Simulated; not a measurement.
Vertical ionisation energy (eV) of eight compounds of closed-shell metals: PBE beside CAM-B3LYP, computed with an electronic-structure code for isolated molecules in the bases named; differences from unrounded values. The eight are the first of their class met in an unordered collection, after screening for sound electronic states; none was chosen by its value. Functionals give these values as differences of separate SCF runs (ΔSCF), EOM-CCSD as a root; each molecule has one DFT geometry for both levels.

| molecule | basis | CAM-B3LYP |
|---|---|---|
| Ga(H)2(Me)(PH3) (CH₈GaP), SMILES P.[GaH2][CH3] (of its parts, which are bonded in the computed structure), neutral, multiplicity 1 | def2-SVPD | 9.60 |
| C₂H₆MgS, SMILES [CH3][Mg][S]C | def2-SVPD | 8.56 |
| Al(OH)(PH2)2 (AlH5OP2), SMILES [OH][Al]([PH2])[PH2] | def2-SVPD | 8.94 |
| Al(H)(Cl)(Et) (C2H6AlCl), SMILES C[CH2][AlH][Cl] | def2-SVPD | 10.09 |
| AlF2H3OSi, SMILES [SiH3][O][Al]([F])[F] | def2-SVPD | 11.69 |
| BeGeH4Se, SMILES [GeH3][Be][SeH] | def2-SVPD | 9.78 |
| CH4AlClOS, SMILES C[S][Al]([OH])[Cl] | def2-SVPD | 9.56 |
| Ga(F)2(Cl)(NH3) (ClF2GaH3N), SMILES N.[F][Ga]([F])[Cl] (of its parts, which are bonded in the computed structure), neutral, multiplicity 1 | def2-SVPD | 11.80 |

Question: Estimate the PBE values and say how PBE differs from CAM-B3LYP over the set. (The exact figures need the calculation; the answer reports its results.)

Answer: 
| molecule | PBE | difference |
|---|---|---|
| Ga(H)2(Me)(PH3) (CH₈GaP), SMILES P.[GaH2][CH3] (of its parts, which are bonded in the computed structure), neutral, multiplicity 1 | 9.27 | -0.33 |
| C₂H₆MgS, SMILES [CH3][Mg][S]C | 8.26 | -0.30 |
| Al(OH)(PH2)2 (AlH5OP2), SMILES [OH][Al]([PH2])[PH2] | 8.55 | -0.39 |
| Al(H)(Cl)(Et) (C2H6AlCl), SMILES C[CH2][AlH][Cl] | 9.50 | -0.59 |
| AlF2H3OSi, SMILES [SiH3][O][Al]([F])[F] | 10.93 | -0.76 |
| BeGeH4Se, SMILES [GeH3][Be][SeH] | 9.37 | -0.41 |
| CH4AlClOS, SMILES C[S][Al]([OH])[Cl] | 9.33 | -0.23 |
| Ga(F)2(Cl)(NH3) (ClF2GaH3N), SMILES N.[F][Ga]([F])[Cl] (of its parts, which are bonded in the computed structure), neutral, multiplicity 1 | 11.11 | -0.69 |
PBE lies below CAM-B3LYP in 8 and above it in 0 of the eight; the mean signed difference is -0.46 and the largest -0.76 eV.
